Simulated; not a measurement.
# Ligand exchange: GeH2(CH3)Br + C4H10S → GeH2(CH3)(SH) + C4H9Br

Species: GeH2(CH3)Br, singlet; C4H10S `CCCCS`, singlet; GeH2(CH3)(SH), singlet; C4H9Br (1-bromobutane) `CCCCBr`, singlet. The partners trade Br for SH: Ge–Br and C–SH bonds give way to Ge–SH and C–Br.

Shapes, held fixed at every level: PBE0-D4/def2-TZVP. Flexible molecules stand in one conformer, not always the lowest. Programs: an electronic-structure code. The zero-point and thermal change to 298 K, harmonic and unscaled (PBE0-D4/def2-TZVP), is -1.2 kJ/mol.

```csv
level,kind,ΔH(298 K) (kJ/mol),less CCSD(T)/def2-TZVPP
HF/def2-SVP,Hartree–Fock,+46.6,+11.9
SPW92/def2-TZVPP,LDA,+35.1,+0.4
r2SCAN-D4/def2-TZVPP,meta-GGA,+37.1,+2.4
BHLYP-D4/def2-TZVPP,global hybrid,+41.0,+6.3
r2SCAN0-D4/def2-TZVPP,global hybrid,+39.7,+5.0
MP2/def2-TZVPP,perturbation theory,+35.2,+0.5
CCSD/def2-TZVPP,coupled cluster or CI,+36.6,+1.9
CCSD(T)/def2-TZVPP,coupled cluster or CI,+34.7,0.0
```

The highest level, CCSD(T)/def2-TZVPP, gives ΔH(298 K) = +34.7 kJ/mol; the levels span +34.7 to +46.6. The column of differences is taken from that level and isn't an error. No measured value is set beside it here. Relativity is left out for Br, Ge unless named. Correlated rows may include outer-core shells of Br, Ge, which these sets cover unevenly.

Time and hardware: 28 timed runs behind this (inputs of 8 to 15 atoms) took 0.85 s to 18 min of wall time each (median 5.5 s), on 2 to 4 threads of various AMD EPYC and Arm Neoverse processors (where recorded), plus one NVIDIA H100 GPU for 8 of the runs. Some hosts and some GPUs were shared with other jobs. The program was a development build.
